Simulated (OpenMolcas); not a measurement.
# Pa4+: ligand-field states by method

Pa4+ with 6 ligands (chloride) in trigonal prismatic coordination (D3h) at 2.8 Å, a polar angle of 55.0° against the regular 49.1°. A charge of +0.333 e stands 3.2 Å behind each ligand. Ligand basis ANO-RCC-VDZP.

```
Program             : OpenMolcas 26.06
Basis               : ANO-RCC-VDZP [8s7p5d3f1g]
Scalar Hamiltonian  : DKH2, point nucleus
Active space        : 1 electron in 7 orbitals (5f)
State averaging     : 2S+1 = 2 odd, 7 roots
Spin-orbit coupling : RASSI with atomic mean-field integrals over the reference wave functions
```

I. CASSCF
II. SS-CASPT2, IPEA 0.25 Eh, imaginary shift 0.1 Eh (closed shells correlated: 6s 6p and the ligand valence shells)

Spin-free states (labels of D3, the rotations of D3h) in cm-1, each column counted from its own energy of the first state listed:

```csv
State,Degeneracy,I,II
2A1,1,0,0
2A2,1,269,480
2E,2,774,710
2A2,1,1051,1360
2E,2,1509,1710
```

With spin-orbit coupling the lowest J multiplet is 1006 (I), 1002 (II) cm-1 wide, a factor of 1.00 from I to II.

χT at 300 K: I 0.62, II 0.61 cm3 K/mol.

Roots that are degenerate in the reference are averaged as groups; the widest CASPT2 spread within a group is 160 cm-1 (the 2-fold group of multiplicity 2 near 1710 cm-1 above the lowest state of its run, II). Shifts and gaps below about the spread of the groups concerned are not significant. Over all roots computed the reference weight is 0.67 in II; a low but even weight reflects the number of correlated electrons. Splittings of an f shell from a small cluster at a set distance can be off by tens of per cent, mostly too small (holds for II). The distance lies 5 % over the 2.66 Å that this model takes as the normal distance (a Shannon-type radius plus a fixed donor radius); by an R⁻⁵ law this alone changes a d-shell field by about -23 %. No measured value stands beside these numbers; the geometry is a model, was not optimised and need not be the one that this ion takes.

Of two timed runs behind this (inputs of 7 atoms), the shorter took 1.9 min of wall time and the longer 3.2 min, on one thread of Arm Neoverse V1. Launch command: `OMP_NUM_THREADS=1 MOLCAS_MEM=2457 MOLCAS_PROJECT=a pymolcas a.inp > a.log`. The hosts were shared, so the times are rough.
